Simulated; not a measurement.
Problem. All-electron atom: Am XXXVII in [Kr] 4d10 4f13. Calculated with a radial shooting solver on a logarithmic mesh with Libxc functionals: Dirac Kohn-Sham, PBE, spin-unpolarised, spherical densities, point nucleus; open shells are shared between the two j in proportion to 2j + 1. Some entries of the table are withheld. Estimate them.

| orbital | occ. | eigenvalue (Ry) | <r> (bohr) |
|---|---|---|---|
| 1s1/2 | 2 | -9302.119 | (1) |
| 2s1/2 | 2 | -1829.904 | 0.05369 |
| 2p1/2 | 2 | (2) | 0.04330 |
| 2p3/2 | 4 | (3) | 0.05395 |
| 3s1/2 | 2 | -530.0891 | 0.1398 |
| 3p1/2 | 2 | -502.6186 | 0.1311 |
| 3p3/2 | 4 | -425.3215 | 0.1501 |
| 3d3/2 | 4 | -382.7782 | 0.1291 |
| 3d5/2 | 6 | -367.3522 | 0.1346 |
| 4s1/2 | 2 | -197.5177 | 0.2994 |
| 4p1/2 | 2 | -185.0042 | 0.2966 |
| 4p3/2 | 4 | -163.7418 | 0.3312 |
| 4d3/2 | 4 | (4) | 0.3239 |
| 4d5/2 | 6 | (5) | 0.3337 |
| 4f5/2 | 5.57143 | -114.5036 | 0.3132 |
| 4f7/2 | 7.42857 | -113.3877 | 0.3176 |

Solution. 
(1) 1s1/2 <r> (bohr): 0.01299
(2) 2p1/2 eigenvalue (Ry): -1769.074
(3) 2p3/2 eigenvalue (Ry): -1438.025
(4) 4d3/2 eigenvalue (Ry): -144.1034
(5) 4d5/2 eigenvalue (Ry): -140.1317

Time and hardware: the calculation behind this took 0.14 s of wall time on one thread (processor not recorded).
